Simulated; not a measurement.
## The dipole moment down a group: B to In

Gas-phase molecules, one atom swapped for its congeners: C2H5BCl2 (ethyldichloroborane) `CCB(Cl)Cl`; C2H5AlCl2 (ethylaluminum dichloride) `C[CH2][Al]([Cl])[Cl]`; C2H5Cl2Ga `C[CH2][Ga]([Cl])[Cl]`; C2H5Cl2In `C[CH2][In]([Cl])[Cl]`. All are singlets with charge 0.

Shapes, held fixed at every level: PBE0-D4/def2-TZVP. Programs: an electronic-structure code. Values in D.

| level | C2H5BCl2 | C2H5AlCl2 | C2H5Cl2Ga | C2H5Cl2In |
| --- | --- | --- | --- | --- |
| PBE-D4/def2-TZVPP | 1.40 | 2.10 | 2.97 | 4.03 |
| r2SCAN-D4/def2-TZVPP | 1.50 | 2.11 | 3.05 | 4.15 |
| B3LYP-D4/def2-TZVPP | 1.45 | 2.11 | 3.02 | 4.09 |
| wB97M-V/def2-TZVPP | 1.45 | 2.09 | 2.96 | 3.98 |

At wB97M-V/def2-TZVPP the dipole moment rises at every step, from 1.45 to 3.98 D. Every level shows the same order. For atoms past krypton def2 sets carry core potentials with scalar relativity. Relativity is left out for Ga.

Run times: 16 timed runs behind this (inputs of 10 atoms) took 2.5 to 33 s of wall time each (median 7.5 s), on 2 to 4 threads of various AMD EPYC, Arm Neoverse and Intel Xeon processors. The hosts were shared, so the times are rough. The program was a development build.
